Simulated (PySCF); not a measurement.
C₃H₁₀O₂Si (SMILES CC(C)O[SiH2]O), singlet, geometry from GFN2-xTB. Base run: B3LYP/6-31G, polarisability run with PySCF.

The PySCF input:
```python
from pyscf import gto, scf, dft
from pyscf.prop import polarizability

mol = gto.Mole()
mol.atom = '''
    Si    1.069266    0.749053   -0.731821
    O     2.509253    0.791542    0.005468
    O     0.163938   -0.228061    0.192457
    C    -1.156235   -0.661370    0.007162
    C    -2.140414    0.470162    0.287550
    C    -1.396299   -1.848106    0.937064
    H     0.612428    2.134016   -0.752634
    H     1.181531    0.190383   -2.082200
    H     2.768489    0.071706    0.575086
    H    -1.277759   -0.987779   -1.036597
    H    -3.161583    0.114901    0.180015
    H    -1.995130    0.838875    1.299915
    H    -1.972993    1.288221   -0.407838
    H    -0.673630   -2.633511    0.730864
    H    -1.280447   -1.533339    1.971253
    H    -2.398468   -2.242175    0.793574
'''
mol.basis = '6-31g'
mol.charge = 0
mol.spin = 0
mol.verbose = 4
mol.build()

mf = dft.RKS(mol)
mf.xc = 'b3lyp'
mf.kernel()
alpha = mf.Polarizability().polarizability()[2, 2]
print('alpha_zz =', alpha)
```

Variants of this job, named by their change:

| change | alpha_zz (bohr³) | basis functions | core-seconds (rough) |
|---|---|---|---|
| base | 52.20 | 78 | 20 |
| functional = camb3lyp | … | 78 | 80 |
| finite field (a.u.) = 2e-4; conv_tol = 1e-11 | 52.20 | 78 | 20 |
| functional = pbe | 53.62 | 78 | 30 |
| finite field (a.u.) = 0.001; conv_tol = 1e-11 | 52.20 | 78 | 30 |
| basis = 6-31G* | 52.49 | 108 | 50 |
| basis = cc-pVDZ | … | … | 70 |
| functional = lda,vwn | 54.33 | 78 | 20 |
| finite field (a.u.) = 0.005; conv_tol = 1e-11 | 52.20 | 78 | 20 |
| finite field (a.u.) = 0.02; conv_tol = 1e-11 | 52.26 | 78 | 30 |
| basis = 6-31+G* | 60.58 | 132 | 60 |
| functional = pbe0 | 52.14 | 78 | 20 |

### Question
Some entries are withheld; supply them.

### Answer

- functional = camb3lyp, alpha_zz (bohr³): 51.52
- basis = cc-pVDZ, alpha_zz (bohr³): 56.36
- basis = cc-pVDZ, basis functions: 138

Finite-field rows take the second difference of the energy in a field along z; a small field with loose convergence shows SCF noise divided by the square of the field, and a large one adds hyperpolarisability.
